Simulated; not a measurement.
Reactions of BCl2H3Si (`[SiH3]B(Cl)Cl`).

Calculated with an electronic-structure code (gas phase, PBE0-D4/def2-TZVP geometries, no zero-point term in ΔE). CCSD(T)/CBS adds triple-zeta CCSD(T) − MP2 to the extrapolated MP2 energy (def2 sets, frozen cores). This one scheme is used for every species. Double bonds are as drawn, so ΔE can hold a change between cis and trans. Functionals use def2-TZVPP. B3LYP here is the variant with VWN-RPA as its local correlation; programs differ in this. For Br, Ge outer-core shells are correlated without core-valence functions, which leaves a few kJ/mol of doubt a bond. Scalar relativity is left out up to krypton. One conformer a species, not always the lowest.

```csv
reaction,MP2/CBS(def2) (eV),B3LYP-D4 (eV),B2PLYP (eV),CCSD(T)/CBS(def2) (eV)
`[SiH3]B(Cl)Cl` + H₂O → `OB([SiH3])Cl` + HCl,-0.46,-0.58,-0.59,-0.52
`[SiH3]B(Cl)Cl` + `CC#C[S][GeH3]` → `CC#CS[SiH3]` + `Cl[B](Cl)[GeH3]`,-0.24,-0.15,-0.17,-0.21
`[SiH3]B(Cl)Cl` → `ClBCl` + `[SiH2]`,2.44,2.24,2.20,2.28
`[SiH3]B(Cl)Cl` + `O/C=C/[SiH2]Cl` → `O/C=C/[SiH2][SiH3]` + `ClB(Cl)Cl`,0.15,0.11,0.12,0.15
`[SiH3]B(Cl)Cl` + HBr → `ClB(Cl)Br` + SiH₄,-0.96,-0.83,-0.87,-0.84
`[SiH3]B(Cl)Cl` + H₂ → `[SiH3]BCl` + HCl,0.87,0.77,0.73,0.75
`[SiH3]B(Cl)Cl` + `CCB(O)O` → `CCB(O)O[SiH3]` + `ClBCl`,-1.14,-1.09,-1.12,-1.08
`[SiH3]B(Cl)Cl` + CH₄ → `CB([SiH3])Cl` + HCl,0.94,0.91,0.93,0.89
`[SiH3]B(Cl)Cl` + `CBC(C)C` → `CBB([SiH3])Cl` + `CC(C)Cl`,1.50,1.37,1.42,1.41
`[SiH3]B(Cl)Cl` + `CC(C)C` → `CC(C)CB(Cl)Cl` + SiH₄,-0.33,-0.25,-0.24,-0.27
```

Largest T1 diagnostic: 0.014, for `[SiH2]`.

Wall-clock times of runs on species here (2 to 16 atoms): PBE0-D4/def2-TZVPP single point (26 runs), 0.05 to 22 s each on 2 to 4 threads, plus one NVIDIA H100 GPU for 2 of the runs; PBE0-D4/def2-TZVP vibrational analysis (20 runs), 0.15 s to 7.9 min each on 2 to 4 threads, plus one NVIDIA H100 GPU for 2 of the runs. They ran on various AMD EPYC, Arm Neoverse and Intel Xeon processors (where recorded). Some hosts and some GPUs were shared, so the times are rough. The program was a development build.
